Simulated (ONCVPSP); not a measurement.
**PBE ONCV dataset for Sm, scalar-relativistic all-electron reference.**

ONCVPSP 4.0.1 was run on this input:

```
# ATOM AND REFERENCE CONFIGURATION
# atsym  z   nc   nv     iexc    psfile
  Sm 62.00   11    2        4      upf
#
#   n    l    f
    1    0    2.00
    2    0    2.00
    2    1    6.00
    3    0    2.00
    3    1    6.00
    3    2   10.00
    4    0    2.00
    4    1    6.00
    4    2   10.00
    5    0    2.00
    5    1    6.00
    4    3    6.00
    6    0    2.00
#
# PSEUDOPOTENTIAL AND OPTIMIZATION
# lmax
    3
#
#   l,   rc,      ep,       ncon, nbas, qcut
    0    3.00    0.00    4    9    2.20
    1    3.15    0.05    4    8    2.60
    2    3.00    0.14    4    8    3.10
    3    1.50    0.00    4    8   11.60
#
# LOCAL POTENTIAL
# lloc, lpopt,  rc(5),   dvloc0
    4    5    1.05    0.00
#
# VANDERBILT-KLEINMAN-BYLANDER PROJECTORs
# l, nproj, debl
    0    2    0.70
    1    2    3.50
    2    3    0.80
    3    2    2.70
#
# MODEL CORE CHARGE
# icmod, fcfact, rcfact
    0    0.00    0.00
#
# LOG DERIVATIVE ANALYSIS
# epsh1, epsh2, depsh
   -2.00    5.00    0.02
#
# OUTPUT GRID
# rlmax, drl
    6.00    0.01
#
# TEST CONFIGURATIONS
# ncnf
    4
# nvcnf
#   n    l    f
    2
    4    3    6.00
    6    0    1.00
#
    2
    4    3    6.00
    6    0    0.00
#
    2
    4    3    5.00
    6    0    0.00
#
    3
    4    3    6.00
    6    0    0.00
    6    1    2.00
#
```

Command:

```bash
oncvpsp.x < Sm.dat > Sm.out
```

Resulting log (shortened: citation, most of the input echo, consistency checks and plot data are left out):

```
ONCVPSP  (Optimized Norm-Conservinng Vanderbilt PSeudopotential)
scalar-relativistic version 4.0.1

#   n    l    f        energy (Ha)
    1    0    2.00    -1.7154676E+03
    2    0    2.00    -2.8032244E+02
    2    1    6.00    -2.5004180E+02
    3    0    2.00    -6.1417519E+01
    3    1    6.00    -5.1953107E+01
    3    2   10.00    -3.9146930E+01
    4    0    2.00    -1.2203934E+01
    4    1    6.00    -9.0943445E+00
    4    2   10.00    -4.7332855E+00
    5    0    2.00    -1.5901297E+00
    5    1    6.00    -8.5372802E-01
    4    3    6.00    -9.0797660E-02
    6    0    2.00    -1.3165857E-01

Reference configufation results
  iterations    36
  all-electron total energy (Ha)   -1.04272129D+04

Begin loop to  construct optimized pseudo wave functions
and semi-local pseudopoentials for all angular momenta

   Wellstate for l =  0  n =  7
     eigenvalue =   0.5683
     asymptotic potential =   1.0683
     half-point radius =  5.5484

Calculating optimized projector #   1

 for l=   0

    Fraction of norm inside rc  0.185644
    Optimizing pswf for qcut=   2.20 a_B^-1,  ecut=   2.41 Ha
    Residual kinetic energy error=  1.00D-04 Ha

    Energy error per electron        Cutoff
         Ha          eV             Ha
         0.01000     0.27211        0.83
         0.00100     0.02721        1.54
         0.00010     0.00272        3.02
         0.00001     0.00027       24.75

Calculating optimized projector #   2

 for l=   0

    Fraction of norm inside rc  0.276357
    Optimizing pswf for qcut=   2.20 a_B^-1,  ecut=   2.41 Ha
    Residual kinetic energy error=  3.76D-03 Ha

    Energy error per electron        Cutoff
         Ha          eV             Ha
         0.01000     0.27211        2.14
         0.00100     0.02721        2.63
         0.00010     0.00272        3.25
         0.00001     0.00027        8.24

   Wellstate for l =  1  n =  6
     eigenvalue =   0.0500
     asymptotic potential =   0.5500
     half-point radius =  6.3071

   Wellstate for l =  1  n =  9
     eigenvalue =   3.5500
     asymptotic potential =   4.0500
     half-point radius =  5.0309

Calculating optimized projector #   1

 for l=   1

    Fraction of norm inside rc  0.177287
    Optimizing pswf for qcut=   2.60 a_B^-1,  ecut=   3.37 Ha
    Residual kinetic energy error=  2.73D-03 Ha

    Energy error per electron        Cutoff
         Ha          eV             Ha
         0.01000     0.27211        1.08
         0.00100     0.02721       10.31
         0.00010     0.00272       19.91
         0.00001     0.00027       26.83

Calculating optimized projector #   2

 for l=   1

    Fraction of norm inside rc  0.197815
    Optimizing pswf for qcut=   2.60 a_B^-1,  ecut=   3.37 Ha
    Residual kinetic energy error=  1.38D-01 Ha

    Energy error per electron        Cutoff
         Ha          eV             Ha
         0.01000     0.27211       10.71
         0.00100     0.02721       25.03
         0.00010     0.00272       31.82
         0.00001     0.00027       49.28

WARNING wellstate: localized bound state found for n= 5 l= 2
WARNING this state with energy -0.06182432
WARNING will be used for the first projector

   Wellstate for l =  2  n =  7
     eigenvalue =   0.7382
     asymptotic potential =   1.2382
     half-point radius =  7.3132

   Wellstate for l =  2  n =  7
     eigenvalue =   1.5382
     asymptotic potential =   2.0382
     half-point radius =  4.9211

Calculating optimized projector #   1

 for l=   2

    Fraction of norm inside rc  0.511942
    Optimizing pswf for qcut=   3.10 a_B^-1,  ecut=   4.80 Ha
    Residual kinetic energy error=  2.55D-03 Ha

    Energy error per electron        Cutoff
         Ha          eV             Ha
         0.01000     0.27211        3.86
         0.00100     0.02721        6.82
         0.00010     0.00272       23.34
         0.00001     0.00027       27.45

Calculating optimized projector #   2

 for l=   2

    Fraction of norm inside rc  0.136049
    Optimizing pswf for qcut=   3.10 a_B^-1,  ecut=   4.80 Ha
    Residual kinetic energy error=  7.42D-03 Ha

    Energy error per electron        Cutoff
         Ha          eV             Ha
         0.01000     0.27211        4.59
         0.00100     0.02721        6.29
         0.00010     0.00272       15.34
         0.00001     0.00027       26.34

Calculating optimized projector #   3

 for l=   2

    Fraction of norm inside rc  0.276766
    Optimizing pswf for qcut=   3.10 a_B^-1,  ecut=   4.80 Ha
    Residual kinetic energy error=  3.35D-02 Ha

    Energy error per electron        Cutoff
         Ha          eV             Ha
         0.01000     0.27211        5.74
         0.00100     0.02721       10.26
         0.00010     0.00272       26.77
         0.00001     0.00027       41.40

   Wellstate for l =  3  n =  6
     eigenvalue =   2.6092
     asymptotic potential =   3.1092
     half-point radius =  3.2873

Calculating optimized projector #   1

 for l=   3

    Fraction of norm inside rc  0.837325
    Optimizing pswf for qcut=  11.60 a_B^-1,  ecut=  67.24 Ha
    Residual kinetic energy error=  4.69D-05 Ha

    Energy error per electron        Cutoff
         Ha          eV             Ha
         0.01000     0.27211       49.77
         0.00100     0.02721       56.61
         0.00010     0.00272       63.62

Calculating optimized projector #   2

 for l=   3

    Fraction of norm inside rc  0.114732
    Optimizing pswf for qcut=  11.60 a_B^-1,  ecut=  67.24 Ha
    Residual kinetic energy error=  6.02D-05 Ha

    Energy error per electron        Cutoff
         Ha          eV             Ha
         0.01000     0.27211       51.04
         0.00100     0.02721       59.13
         0.00010     0.00272       65.64
         0.00001     0.00027      132.40

Construct Vanderbilt / Kleinmman-Bylander projectors

B matrix Hermiticity error, ll=   0
   1   2    2.5380E-05

  Orthonormal projector coefficients  1.3487E+01  1.8136E+00

B matrix Hermiticity error, ll=   1
   1   2    1.0138E-04

  Orthonormal projector coefficients  7.4048E+00  1.1052E+00

B matrix Hermiticity error, ll=   2
   1   2   -3.1424E-05
   1   3   -6.9575E-05
   2   3   -3.9219E-05

  Orthonormal projector coefficients  4.8424E+00 -3.1308E+00 -1.1073E+00

B matrix Hermiticity error, ll=   3
   1   2   -4.2707E-04

  Orthonormal projector coefficients -9.6252E+00 -3.9888E+00

Pseudoatom total energy  -18.563101

Diagnostic tests using Vanderbilt-Kleinman-Bylander pseudopotentials
  1 or more projectors used as specified by nproj input data

   l    rcore       rmatch      e in        delta e   norm test  slope test

   0   3.0147198   3.1062533  -0.1316586   0.0000000   1.0000165   1.0000142
run_diag: lschvkbbe ERROR   2   1   0  60  5.68341432E-01  4.61507288E-01
   0   3.0147198   3.1062533   0.5683414  -0.1068341   0.0792648   0.1144872

   1   3.1625020   3.2585224   0.0500000   0.0000009   1.0000503   1.0000503
   1   3.1625020   3.2585224   3.5500000   0.0000492   1.0001519   1.0001519

   2   3.0147198   3.1062533  -0.0618243   0.0000001   1.0000261   1.0000243
   2   3.0147198   3.1062533   0.7381757   0.0000031   1.0001238   1.0001238
   2   3.0147198   3.1062533   1.5381757   0.0000137   1.0001295   1.0001295

   3   1.5061950   1.5519263  -0.0907977   0.0000011   1.0002152   1.0002038
   3   1.5061950   1.5519263   2.6092023   0.0001035   1.0002564   1.0002564

 Testing for bound ghosts
   n   l    E NL Schr. Eq   E Basis Diag.   E Cutoff

       0                       -3.244322     38.06  WARNING - GHOST(-)
       0                       -1.441224     38.06  WARNING - GHOST(-)
   1   0       -0.131659       -0.127407     38.06

       1                       -3.746533     29.89  WARNING - GHOST(-)
   2   1       -0.044641       -0.028719     29.89

   3   2       -0.061824       -0.059304     48.70

   4   3       -0.090797       -0.088571    171.45

 Testing for highly-localized positive-energy ghosts
       l    <radius>/rc     E Basis Diag.   E Cutoff

       1        0.521170        3.406437     29.89  WARNING - GHOST(+)

       2        0.356480        2.692114     48.70  WARNING - GHOST(+)

Test configuration 0

   n   l     f        eae           eps        diff
   1   0  2.0000-1715.46762353
   2   0  2.0000 -280.32244389
   2   1  6.0000 -250.04180156
   3   0  2.0000  -61.41751863
   3   1  6.0000  -51.95310750
   3   2 10.0000  -39.14693041
   4   0  2.0000  -12.20393379
   4   1  6.0000   -9.09434452
   4   2 10.0000   -4.73328547
   5   0  2.0000   -1.59012970
   5   1  6.0000   -0.85372802
   4   3  6.0000   -0.09079766   -0.09079659    1.07D-06
   6   0  2.0000   -0.13165857   -0.13165853    3.49D-08

    Total energies and differences
      AE_ref= -1.04272129D+04  AE_tst= -1.04272129D+04  dif=  0.00D+00
      PS_ref= -1.85631013D+01  PS_tst= -1.85631013D+01  dif= -5.36D-13
      PSP excitation error=  5.36D-13

Test configuration 1

psatom: WARNING lschvkbb convergence error n,l,iter=   1   0  22
ea(ii),et,emin,emax -1.935139E-01 -1.971122E-01 -1.971122E-01 -1.971122E-01
run_config: WARNING for fully non-local PS atom, stg. 1
 WARNING no output for configuration 2

Test configuration 2

psatom: WARNING lschvkbb convergence error n,l,iter=   1   0  13
ea(ii),et,emin,emax -1.941060E-01 -2.028879E-01 -2.028879E-01 -2.028879E-01
run_config: WARNING for fully non-local PS atom, stg. 1
 WARNING no output for configuration 3

Test configuration 3

psatom: WARNING lschvkbb convergence error n,l,iter=   4   3   3
ea(ii),et,emin,emax -9.079659E-02 -9.987625E-02 -9.987625E-02 -9.987625E-02
run_config: WARNING for fully non-local PS atom, stg. 1
 WARNING no output for configuration 4

Test configuration 4

psatom: WARNING lschvkbb convergence error n,l,iter=   1   0  13
ea(ii),et,emin,emax -1.941060E-01 -2.028879E-01 -2.028879E-01 -2.028879E-01
run_config: WARNING for fully non-local PS atom, stg. 1
 WARNING no output for configuration 5
```

Note: ghosts flagged at negative energy: s at -88.3 eV, s at -39.2 eV, p at -101.9 eV; GHOST(+) flagged for d at 73.3 eV, p at 92.7 eV. A true bound ghost makes a file unfit for plane-wave use.

The run took about 7.7 s on one core of a shared server CPU.
